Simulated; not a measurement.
Ideal-gas functions of `C1=C[SiH2]N1` at 400 K and 1 bar, from a frequency run at PBE0-D4/def2-TZVP.

Molar mass 71.15 g/mol, point group C1 (symmetry number 1), electronic degeneracy 1, moments of inertia 44.705, 66.082, 104.205 u Å². Harmonic wavenumbers (cm⁻¹, unscaled): 283, 503, 607, 623, 669, 691, 722, 772, 882, 959, 972, 1059, 1103, 1245, 1310, 1566, 2220, 2225, 3138, 3291, 3625.

Use S(trans) = R[1.5 ln M + 2.5 ln T − 1.1517]; rotational temperatures θ = 24.2544 K / I; S(rot) = R[ln(√π/σ · √(T³/θAθBθC)) + 1.5]; for each mode x = 1.438777 ν̃/T, S = R[x/(eˣ − 1) − ln(1 − e⁻ˣ)] and H = RT x/(eˣ − 1); 1 cm⁻¹ = 0.0119627 kJ/mol; R = 8.31446 J/(mol·K).

**Question.** By hand: the entropy, in J/(mol·K).

**Answer.** Translation 168.2. Rotation: θ = 0.5425, 0.367, 0.2328 K, giving 104.7. Vibration, mode by mode: 8.52, 4.43, 3.30, 3.15, 2.77, 2.60, 2.38, 2.07, 1.51, 1.21, 1.16, 0.90, 0.80, 0.52, 0.43, 0.20, 0.03, 0.03, 0.00, 0.00, 0.00, in all 36.0. Electronic 0.0. Sum 308.9 J/(mol·K).

**Question.** By hand: H − E and G − E in kJ/mol, counted from the electronic energy.

**Answer.** Zero-point energy ½ × 28465 × 0.0119627 = 170.3; thermal vibration 9.9; translation, rotation and pV give 4 RT = 13.3. H − E = 193.5 kJ/mol, and G − E = 193.5 − 400 × 308.9/1000 = 69.9 kJ/mol.

Vibration gives 12 % of the entropy. The sum counts one conformer and one mirror image; others add a mixing term.

Wall-clock times of runs on this molecule (9 atoms): PBE0-D4/def2-TZVP relaxation, 43 s; PBE0-D4/def2-TZVP vibrational analysis, 3.4 min. They ran on 2 threads of Arm Neoverse N1. The hosts were shared, and the program was a development build.
